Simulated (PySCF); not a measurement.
Compound: C4H8GeO.
SMILES with atom numbers: `[CH2:1]=[CH:2][C:3](=[CH2:4])[O:5][GeH3:6]` (hydrogens: H7, H8 on C1; H9 on C2; H10, H11 on C4; H12, H13, H14 on Ge6)

Structure used (PBE0-D3(BJ)/def2-SVP), in Å, numbered top down from 1:
```xyz
14
C4H8GeO angstrom
C      2.299    1.004   -0.342
C      1.734   -0.138    0.064
C      0.290   -0.396    0.031
C     -0.225   -1.566    0.459
O     -0.431    0.634   -0.455
Ge    -2.226    0.629   -0.597
H      1.684    1.819   -0.730
H      3.381    1.147   -0.297
H      2.348   -0.955    0.453
H     -1.296   -1.781    0.444
H      0.437   -2.345    0.838
H     -2.831    0.446    0.805
H     -2.519    2.012   -1.184
H     -2.646   -0.511   -1.539
```

Method: PySCF, PBE0-D3(BJ)/def2-SVP geometry optimisation, gas phase.

Take the most abundant isotopes and a rigid rotor. The values belong to one conformer with, in the numbering `[CH2:1]=[CH:2][C:3](=[CH2:4])[O:5][GeH3:6]`, C1–C2–C3–C4 180°, C2–C3–O5–Ge6 -179°.

Problem. What are A, B and C (GHz)?

Solution. Ia = 94.19, Ib = 425.87, Ic = 513.55 u·Å²; 505379 MHz·u·Å²/I gives 5365, 1187 and 984.1 MHz, that is A = 5.3654, B = 1.1867, C = 0.9841 GHz.

Problem. Classify the top.

Solution. A near-prolate asymmetric top: κ = (2 × 1187 − 5365 − 984.1)/(5365 − 984.1) = -0.91.

Problem. Is it planar, by Δ = Ic − Ia − Ib?

Solution. Not planar: Δ = Ic − Ia − Ib = -6.50 u·Å². For a rigid frame Δ = −2 Σ m c², so Σ m c² = 3.25 u·Å² lies off the ab plane, practically all of it from hydrogen. The atom farthest from that plane is 1.28 Å away.

Problem. Give the other two planar moments, Paa and Pbb, and the rms extents of the mass along the axes.

Solution. Paa = Σ m a² = (Ib + Ic − Ia)/2 = 422.61 and Pbb = Σ m b² = (Ia + Ic − Ib)/2 = 90.94 u·Å². With the mass M = 145.98 u, the rms extents √(P/M) along a, b and c are 1.70, 0.79, 0.15 Å.

Problem. Predict some low-J microwave lines.

Solution. The dipole components are |μa| = 1.25 D, |μb| = 0.23 D, |μc| = 0.00 D; the mirror of this Cs structure is the ab plane, so μc vanishes by symmetry (the 0.02 D computed is a residue) and there are no c-type lines. The squared components, which scale the intensities, stand as 1.00 : 0.03 (a : b). Some lines, for components of 0.1 D or more:

```
type  branch         J(Ka,Kc)    MHz  lower level (cm⁻¹)
   a       R  2(0,2) ← 1(0,1)   4334               0.072
   b       Q  1(1,0) ← 1(0,1)   4381               0.072
   a       R  2(1,1) ← 1(1,0)   4544               0.219
   b       Q  2(1,1) ← 2(0,2)   4591               0.217
   b       Q  3(1,2) ← 3(0,3)   4919               0.433
   a       R  3(1,3) ← 2(1,2)   6204               0.350
   b       R  1(1,1) ← 0(0,0)   6350               0.000
   a       R  3(0,3) ← 2(0,2)   6484               0.217
   a       R  3(2,2) ← 2(2,1)   6512               0.788
   b       R  3(1,3) ← 2(0,2)  10187               0.217
   b       Q  3(2,1) ← 3(1,2)  12273               0.597
   b       Q  2(2,0) ← 2(1,1)  12543               0.370
   b       Q  2(2,1) ← 2(1,2)  13144               0.350
   b       Q  3(2,2) ← 3(1,3)  13452               0.557
   b       R  2(2,1) ← 1(1,0)  17080               0.219
   b       R  2(2,0) ← 1(1,1)  17290               0.212
   b       R  3(2,2) ← 2(1,1)  19049               0.370
   b       Q  3(3,0) ← 3(2,1)  21369               1.007
   b       Q  3(3,1) ← 3(2,2)  21405               1.006
   b       R  3(3,1) ← 2(2,0)  27910               0.789
   b       R  3(3,0) ← 2(2,1)  27917               0.788
```

Problem. Estimate the classical rotational partition function at 25 K, 298.15 K and 500 K.

Solution. Point group Cs, symmetry number σ = 1; q = (√π/σ)·√((kT/h)³/(ABC)), k/h = 20836.6 MHz/K: 8420 at 25 K, 347000 at 298.15 K, 753000 at 500 K.

No frequency check. No vibrational averaging or centrifugal distortion is included, and the geometry carries the error of its method. A rigid rotor knows nothing of internal rotation, which can split or shift real lines.

The PBE0-D3(BJ)/def2-SVP geometry optimisation behind this (14 atoms in its input) took 60 s on one thread (processor not recorded).
